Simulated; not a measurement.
The gradient vanishes at this geometry of [AlI2]+.

```xyz
3

Al    -1.2343     0.0692     0.2261
I      0.4971     1.3252    -1.1827
I      0.7372    -1.3945     0.9566
```
Charge +1, spin multiplicity 3.

Is this stationary point a minimum or a saddle point for PBE/def2-TZVP with def2 ECPs, unrestricted as run? Give the evidence from the Hessian.

Minimum. Vibrational wavenumbers (cm⁻¹): 75, 270, 313. At this level the state lies 168.6 kJ/mol above the end found at multiplicity 1. At this point <S²> = 2.00. Spin–orbit coupling is left out, which matters for heavy atoms.
